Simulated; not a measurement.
The numbers below are computed, except where a source is named.
All-electron atom: Es2+ in [Rn] 5f10.5 7p0.5 (fractional occupations, a model configuration). Code: a radial shooting solver on a logarithmic mesh with Libxc functionals. Model: scalar-relativistic Kohn-Sham, SCAN, spin-polarised, spherical densities, finite nucleus; open shells are filled with parallel spins first (spin-orbit coupling, left out, can overturn this in heavy ions); meta-GGA in the generalised Kohn-Sham scheme; Fermi nuclear charge, rms radius 5.85 fm (estimated from 0.836 A^(1/3) + 0.57 fm).

Unscreened Slater integrals over Kohn-Sham orbitals (hartree). They are taken over the spin-up orbitals.

| integral | value |
|---|---|
| F0(7p,7p) | 0.21129 |
| F2(7p,7p) | 0.11815 |
| F0(7p,5f) | 0.27101 |
| F2(7p,5f) | 0.044499 |
| G2(7p,5f) | 0.011804 |
| G4(7p,5f) | 0.010514 |
| F0(7p,6p) | 0.26340 |
| F2(7p,6p) | 0.064307 |
| G0(7p,6p) | 0.011301 |
| G2(7p,6p) | 0.015765 |
| F0(7p,6s) | 0.26856 |
| G1(7p,6s) | 0.020899 |
| F0(5f,5f) | 0.82352 |
| F2(5f,5f) | 0.40592 |
| F4(5f,5f) | 0.26425 |
| F6(5f,5f) | 0.19377 |
| F0(5f,6p) | 0.63953 |
| F2(5f,6p) | 0.27738 |
| G2(5f,6p) | 0.17904 |
| G4(5f,6p) | 0.13203 |
| F0(5f,6s) | 0.74628 |
| G3(5f,6s) | 0.22951 |
| F0(6p,6p) | 0.56231 |
| F2(6p,6p) | 0.30858 |
| F0(6p,6s) | 0.61805 |
| G1(6p,6s) | 0.37897 |
| F0(6s,6s) | 0.70386 |

Derived for the open shells (J is the average intra-shell exchange parameter used in DFT+U). 5f: F4/F2 = 0.651, F6/F2 = 0.477, J = (286 F2 + 195 F4 + 250 F6)/6435 = 0.03358 hartree. 7p: J = F2/5 = 0.02363 hartree.

The run behind this took 0.35 s (wall time) on one thread (processor not recorded).
